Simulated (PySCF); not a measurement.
# UHF on Ra (radium, neutral)

Configuration: [Rn] 6d2, high-spin 3F determinant (an excited configuration). Calculation: PySCF 2.14, in aug-cc-pVTZ-X2C (10s9p7d4f, 100 functions); the spin-free X2C one-electron Hamiltonian (Gaussian nucleus).

```
Total energy                        : -24971.600836 hartree
One-electron energy                 : -33989.6032 hartree
Hartree (Coulomb) energy            : 9459.1762 hartree
Exchange energy                     : -441.1738 hartree
⟨S²⟩                                : 2.0059
⟨L²⟩                                : 12.040
Sum of ⟨r⟩                          : 57.25 bohr
Sum of ⟨r²⟩                         : 114.0 bohr²
Langevin diamagnetic susceptibility : -90.3 ×10⁻⁶ cm³/mol
```

```tsv
shell	electrons	mean orbital energy (eV)	spread (eV)	rms radius, mean of both spins (bohr)
1s β	1	-104486.9	0	0.0163
1s α	1	-104486.9	0	0.0163
2s α	1	-19370.1	0	0.0661
2s β	1	-19370.1	0	0.0661
2p α	3	-16438.2	0	0.0617
2p β	3	-16438.2	0	0.0617
3s β	1	-4885.0	0	0.168
3s α	1	-4885.0	0	0.168
3p α	3	-4045.8	0	0.173
3p β	3	-4045.8	0	0.173
3d α	5	-3212.8	0.025	0.158
3d β	5	-3212.8	0.007	0.158
4s α	1	-1241.6	0	0.365
4s β	1	-1241.6	0	0.365
4p α	3	-961.11	0	0.391
4p β	3	-961.10	0	0.391
4d α	5	-643.21	0.037	0.411
4d β	5	-643.19	0.015	0.411
4f α	7	-303.80	0.002	0.420
4f β	7	-303.79	0.018	0.420
5s α	1	-271.11	0	0.779
5s β	1	-271.06	0	0.779
5p α	3	-184.15	0	0.874
5p β	3	-184.09	0	0.874
5d α	5	-80.436	0.132	1.06
5d β	5	-80.373	0.073	1.06
6s α	1	-42.967	0	1.82
6s β	1	-42.793	0	1.82
6p α	3	-21.383	0	2.23
6p β	3	-20.668	0	2.23
6d α	2	-2.949	0	5.22
```

Spin-orbit coupling, absent here, splits the open shell strongly.

Densities and radii are taken from the X2C orbitals without a picture-change correction, which distorts them close to the nucleus.

Spin-orbit constants ζ (cm⁻¹) from the X2C one-electron operator on these orbitals: bare nucleus, nucleus screened by l(l+1)(2l+1)/3 electrons, and screened by the Breit-Pauli mean field of the electrons.

| shell | bare | screened nucleus | mean field |
| --- | --- | --- | --- |
| 2p | 14860000 | 14520000 | n/a |
| 3p | 3419000 | 3341000 | n/a |
| 3d | 520100 | 461000 | n/a |
| 4p | 868100 | 848400 | n/a |
| 4d | 120300 | 106600 | n/a |
| 4f | 27290 | 18610 | n/a |
| 5p | 181600 | 177500 | n/a |
| 5d | 19510 | 17300 | n/a |
| 6p | 24780 | 24210 | n/a |
| 6d | 592.8 | 525.5 | n/a |

To first order the Landé constant is A = 262.7 cm⁻¹, so the lowest level has J = 2 and lies 0.130 eV below the centre of the term. This holds in LS coupling only.
